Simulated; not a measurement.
B₂Cl₄, triplet, restricted open-shell (so <S^2> is 2 by construction), at a GFN2-xTB geometry of the parent state (a higher spin typed on purpose: for a closed-shell molecule this is an excited state).

Input for the program:
Input:
```yaml
crystal:
  periodic: [false, false, false]
  atoms:
    - {symbol: Cl, position_ang: [-1.72231116, -1.20807352, 0.89204460]}
    - {symbol: B, position_ang: [-0.84531679, -0.07852237, -0.06467927]}
    - {symbol: Cl, position_ang: [-1.75980786, 0.88461581, -1.15847834]}
    - {symbol: B, position_ang: [0.84531679, 0.07852237, 0.06467927]}
    - {symbol: Cl, position_ang: [1.91510219, -0.85476349, -0.90736095]}
    - {symbol: Cl, position_ang: [1.56701683, 1.17822120, 1.17379469]}
basis:
  gaussian:
    orbitals: 3-21G.json
hamiltonian:
  xc: pbe0
magnetization: {spin_polarized: false, initial_magnetization: 2}
```
The basis file holds 3-21G in the JSON format of the Basis Set Exchange.

Q: What does this run give for the total energy and the number of basis functions?

A: 
The total energy is -1880.6462 Eh. The number of basis functions is 70.
